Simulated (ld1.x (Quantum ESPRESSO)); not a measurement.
# actinium (Ac), TM: configuration errors across variants

actinium, norm-conserving Troullier–Martins (Kleinman–Bylander form), made with ld1.x (Quantum ESPRESSO) 7.5 (PBEsol, scalar-relativistic). Core [Xe] 4f14 5d10, reference 6s2 6p6 6d2 7s1 7p0. Waves: 6s (bound): rc 2.45 bohr; 6d (bound): rc 2.65 bohr; 5f channel at -0.15 Ry: rc 2.15 bohr; 6p (bound): rc 2.35 bohr. Local part: the p channel. Core correction: none.

Occupied shells without a wave of their own: 7s. They enter only through the test configuration that unscreens the potential.

All-electron excitation energies from the reference (eV): (1) 6s2 6p6 6d1 7s2 7p0 -1.759; (2) 6s2 6p6 6d1 7s1 7p0 4.538; (3) 6s2 6p6 6d1 7s0 7p0 15.775; (4) 6s2 6p6 6d0 7s2 7p0 3.392; (5) 6s1 6p6 6d1 7s2 7p0 43.802.

For the base: The 7s level has no wave, so the channel is fitted at the deeper level alone: the likely source of the large errors.

Tests that are not counted but printed errors over 1 eV. “base”: 6s2 6p6 6d1 7s1 7p1 (an occupied level unbound or not found, printed error -1.6 eV); 6s2 6p6 6d1 7s0 7p1 (an occupied level unbound or not found, printed error -2.7 eV). “all radii scaled by about 0.76 (s 1.86, p 1.78, d 2.00, f 1.62 bohr)”: 6s2 6p6 6d1 7s1 7p1 (an occupied level unbound or not found, printed error -9.9 eV); 6s2 6p6 6d1 7s0 7p1 (an occupied level unbound or not found, printed error -2.0 eV). “all radii scaled by about 1.08 (s 2.64, p 2.54, d 2.86, f 2.32 bohr)”: 6s2 6p6 6d1 7s1 7p1 (an occupied level unbound or not found, printed error -1.6 eV); 6s2 6p6 6d1 7s0 7p1 (an occupied level unbound or not found, printed error -3.2 eV). “all radii scaled by about 1.19 (s 2.92, p 2.80, d 3.16, f 2.56 bohr)”: 6s2 6p6 6d1 7s1 7p1 (an occupied level unbound or not found, printed error -1.6 eV); 6s2 6p6 6d1 7s0 7p1 (an occupied level unbound or not found, printed error -4.2 eV). “all radii scaled by about 1.27 (s 3.10, p 2.98, d 3.36, f 2.72 bohr)”: 6s2 6p6 6d1 7s1 7p1 (solver errors, printed error -1.6 eV); 6s2 6p6 6d1 7s0 7p1 (an occupied level unbound or not found, printed error -4.9 eV).

The file “base” misses its own reference levels by 0.5 eV. The file “all radii scaled by about 1.08 (s 2.64, p 2.54, d 2.86, f 2.32 bohr)” misses its own reference levels by 0.8 eV. The file “all radii scaled by about 1.19 (s 2.92, p 2.80, d 3.16, f 2.56 bohr)” misses its own reference levels by 1.4 eV. The file “all radii scaled by about 1.27 (s 3.10, p 2.98, d 3.36, f 2.72 bohr)” misses its own reference levels by 1.8 eV. The file “all radii scaled by about 1.36 (s 3.34, p 3.20, d 3.60, f 2.92 bohr)” misses its own reference levels by 2.4 eV.

Errors AE − PS in meV (a dash: test not solved or not reliable):

```csv
change,(1),(2),(3),(4),(5),bound ghosts
base,+476,+0.5,-825,+651,+936,none
"all radii scaled by about 0.76 (s 1.86, p 1.78, d 2.00, f 1.62 bohr)",+94,+2.3,-156,+132,+204,none
"all radii scaled by about 1.08 (s 2.64, p 2.54, d 2.86, f 2.32 bohr)",+806,-2.2,-1404,+1084,+1536,none
"all radii scaled by about 1.19 (s 2.92, p 2.80, d 3.16, f 2.56 bohr)",+1447,+29,-2420,+1927,+2631,none
"all radii scaled by about 1.27 (s 3.10, p 2.98, d 3.36, f 2.72 bohr)",+1842,+17,-3078,+2396,+3138,none
"all radii scaled by about 1.36 (s 3.34, p 3.20, d 3.60, f 2.92 bohr)",+2382,-90,-4137,+2921,–,none
```

Give the same row for: all radii scaled by about 0.88 (s 2.16, p 2.08, d 2.34, f 1.90 bohr).

+178, +1.7, -303, +246, +357; bound ghosts: none. Not counted: 6s2 6p6 6d1 7s1 7p1 (an occupied level unbound or not found, printed error -1.6 eV); 6s2 6p6 6d1 7s0 7p1 (an occupied level unbound or not found, printed error -2.1 eV).

Run times: 7 timed runs behind this took 6.4 to 8 s of wall time each (median 6.8 s), on one thread (processor not recorded).
